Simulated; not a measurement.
`CNC[TeH]` + `COCF` → `COC(F)[TeH]` + `CNC` at 500 K and 1 bar (formal exchange of groups at a Te–C bond).

Isolated molecules relaxed with PBE0-D4/def2-TZVP; ΔE leaves out vibrations. CCSD(T)/CBS is the MP2 limit (def2-TZVPP, def2-QZVPP) plus CCSD(T) − MP2 in def2-TZVPP, frozen cores. Elements past krypton have def2 core potentials. For Te outer-core shells are correlated without core-valence functions, which leaves a few kJ/mol of doubt a bond. One conformer a species, not always the lowest.

| species | CCSD(T)/CBS energy (Eh) | H − E (kJ/mol) | S (J/(mol·K)) |
| --- | --- | --- | --- |
| `CNC[TeH]` | -402.71893 | 276.2 | 401.7 |
| `COCF` | -254.05716 | 224.7 | 333.7 |
| `COC(F)[TeH]` | -521.76601 | 225.0 | 419.3 |
| `CNC` | -135.00321 | 273.8 | 313.8 |

H − E and S are ideal-gas, rigid-rotor, harmonic terms from PBE0-D4/def2-TZVP, for one conformer and one mirror image of each species. 1 Eh = 2625.50 kJ/mol, R = 8.31446 J/(mol·K).

Problem. By hand: ΔE, ΔH, ΔS and ΔG.

Solution. ΔE = (-521.76601) + (-135.00321) − (-402.71893) − (-254.05716) = 0.00687 Eh = 18.0 kJ/mol. Δ(H − E) = 225.0 + 273.8 − 276.2 − 224.7 = -2.1, so ΔH = 15.9 kJ/mol. ΔS = 419.3 + 313.8 − 401.7 − 333.7 = -2.3 J/(mol·K). ΔG = 15.9 − 500 × (-2.3)/1000 = 17.1 kJ/mol.

Problem. By hand: the equilibrium constant, and the temperature at which ΔG would vanish if ΔH and ΔS stayed fixed.

Solution. log₁₀ K = −ΔG/(RT ln 10) = -1.8. ΔH and −TΔS have one sign here, so there is no such temperature. One of them is within its doubt of zero, so this could turn.

The number of gas molecules stays the same, so ΔS is small and ΔH decides. A doubt of 5 kJ/mol in ΔE shifts log₁₀ K by 0.5 here. Other conformers and mirror images would add mixing entropy, several J/(mol·K) or more a flexible species. Modes under 60 cm⁻¹, often nearly free rotors, make the harmonic entropy too high. These are equilibria of isolated gas molecules and say nothing of rates. Largest T1 diagnostic: 0.012 (customary marks: 0.02 for closed shells, 0.045 for open ones).

Wall-clock times of runs on species here (9 to 11 atoms): PBE0-D4/def2-TZVPP single point (4 runs), 1.4 to 2.8 s each; MP2/def2-QZVPP single point (4 runs), 9.5 to 22 s each; PBE0-D4/def2-TZVP relaxation (4 runs), 11 to 39 s each; PBE0-D4/def2-TZVP vibrational analysis (4 runs), 52 s to 2.5 min each; CCSD(T)/def2-TZVPP single point (4 runs), 26 s to 4.4 min each. They ran on 2 to 4 threads of Arm Neoverse V1 (where recorded). Some hosts were shared with other jobs. The program was a development build.
